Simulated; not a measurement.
A set of 12 reactions (group exchange), with CCSD(T)/CBS values in kJ/mol:

| reaction | ΔE |
| --- | --- |
| `OC(F)(F)N[SiH3]` + `OC(O)O` → `OC(O)(O)[SiH3]` + `NC(O)(F)F` | 79.7 |
| `F[CH2][SnH2][Br]` + BH₃ → `[BH2][SnH2][CH2]F` + HBr | 115.5 |
| `CN([SiH3])B[SiH3]` + `BSC` → `BSCB[SiH3]` + `CN[SiH3]` | 144.2 |
| `[CH3][AlH][SnH2][OH]` + SiH₄ → `[CH3][AlH][SnH2][SiH3]` + H₂O | -18.2 |
| `CB[SiH](C)F` + `[SnH4]` → `C[SiH](F)[SnH3]` + `BC` | -44.4 |
| `C=C(S)S[SiH2]F` + `O[SiH3]` → `O[SiH2][SiH2]F` + `C=C(S)S` | 82.1 |
| `[CH3][AlH][O][SiH2][GaH2]` + `FC[SiH3]` → `F[CH]([SiH3])[GaH2]` + `[CH3][AlH][O][SiH3]` | 16.3 |
| `COB(O)F` + `[SiH3]Br` → `OB(F)[SiH2]Br` + CH₃OH | 142.3 |
| `F[CH]([SiH3])[ZnH]` + CH₄ → `C[CH](F)[ZnH]` + SiH₄ | 32.0 |
| `FC(F)CBr` + `CBr` → `BrCCBr` + `FCF` | -0.3 |
| `CC(C)(C)CO` + `[GaH3]` → `C[C](C)([GaH2])CO` + CH₄ | -50.1 |
| `[SiH3]C[O][ZnH]` + `COC=O` → `C[O][ZnH]` + `O=COC[SiH3]` | 7.4 |

Computed with an electronic-structure code on PBE0-D4/def2-TZVP structures; ΔE is electronic, products minus reactants. CCSD(T)/CBS adds triple-zeta CCSD(T) − MP2 to the extrapolated MP2 energy (def2 sets, frozen cores). This one scheme is used for every species. Functionals use def2-TZVPP. B3LYP here is the variant with VWN-RPA as its local correlation; programs differ in this. def2 core potentials past Kr. For Br, Ga, Sn outer-core shells are correlated without core-valence functions, which leaves a few kJ/mol of doubt a bond. Scalar relativity is left out up to krypton. Each species was taken in one conformer, which may not be the lowest. Close contacts that the SMILES don't draw, and that count in the energies: O···Ga 2.22 Å in `C[C](C)([GaH2])CO`.

Give the mean, mean absolute and largest difference (level minus CCSD(T)/CBS, kJ/mol) for: PBE-D4, PBE0-D4, B3LYP-D4, ωB97X-V, ωB97M-V, PBE, HF/def2-TZVPP, SCS-MP2/def2-TZVPP, CCSD(T)/def2-TZVPP, HF/def2-QZVPP, MP2/def2-QZVPP, SCS-MP2/def2-QZVPP, MP2/CBS(def2), CCSD/CBS(def2). (Estimate.)

Computed: 
```
             level  mean  mean absolute  largest
            PBE-D4  -2.9            6.9    -18.2
           PBE0-D4  -1.0            5.4     11.2
          B3LYP-D4   1.6            2.7      7.1
           ωB97X-V   1.9            4.3     10.8
           ωB97M-V   2.5            2.8      8.1
               PBE  -2.9            7.2    -17.2
     HF/def2-TZVPP   8.1           13.2     29.2
SCS-MP2/def2-TZVPP   2.4            4.3     10.9
CCSD(T)/def2-TZVPP   0.6            3.0     -9.0
     HF/def2-QZVPP   8.6           13.7     29.8
    MP2/def2-QZVPP   0.9            3.8     10.2
SCS-MP2/def2-QZVPP   2.2            4.3     10.4
     MP2/CBS(def2)   0.5            4.4     10.9
    CCSD/CBS(def2)   0.6            2.0      3.9
```

The largest T1 diagnostic in the set is 0.017, for `C[O][ZnH]` (customary mark 0.02).

CCSD(T)/CBS is a level of theory with its own doubt, and the functionals carry their triple-zeta basis error, so these figures describe this set and don't rank the functionals.

Wall times of runs on species here (2 to 18 atoms): PBE-D4/def2-TZVPP single point (46 runs), 0.25 to 14 s each on 2 to 4 threads, plus one NVIDIA H100 GPU for 3 of the runs; B3LYP-D4/def2-TZVPP single point (46 runs), 0.25 to 9.5 s each on 2 to 4 threads, plus one NVIDIA H100 GPU for 3 of the runs; wB97X-V/def2-TZVPP single point (46 runs), 0.5 to 15 s each on 2 to 4 threads, plus one NVIDIA H100 GPU for 3 of the runs; CCSD(T)/def2-QZVPP single point (12 runs), 1.4 to 89 s each on 2 to 4 threads, plus one NVIDIA H100 GPU for 3 of the runs; PBE0-D4/def2-TZVP relaxation (46 runs), 0.8 s to 2.8 min each on 2 to 4 threads, plus one NVIDIA H100 GPU for 4 of the runs; PBE0-D4/def2-TZVP vibrational analysis (28 runs), 0.8 s to 4.1 min each on 2 to 4 threads, plus one NVIDIA H100 GPU for one of the runs. They ran on various AMD EPYC, Arm Neoverse and Intel Xeon processors (where recorded). Some hosts and some GPUs were shared with other jobs. The program was a development build.
